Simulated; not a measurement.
Here is a job for the program.
Input:
```yaml
crystal:
  periodic: [false, false, false]
  atoms:
    - {symbol: F, position_ang: [-1.06282617, -0.59373096, -0.00094504]}
    - {symbol: S, position_ang: [-0.09238123, 0.70770983, -0.00877839]}
    - {symbol: F, position_ang: [1.22705948, -0.66441984, 0.01655107]}
basis:
  gaussian:
    orbitals: 6-31G*
magnetization: {spin_polarized: true, initial_magnetization: 2}
correlation: {method: rpa}
```

Problem. What does this run give for the number of basis functions, SCF-reference <S^2>, total energy?

Solution. 
| Property | Result |
|---|---|
| number of basis functions | 49 |
| SCF-reference <S^2> | 2.070 |
| total energy | -1193.454970 Ry |
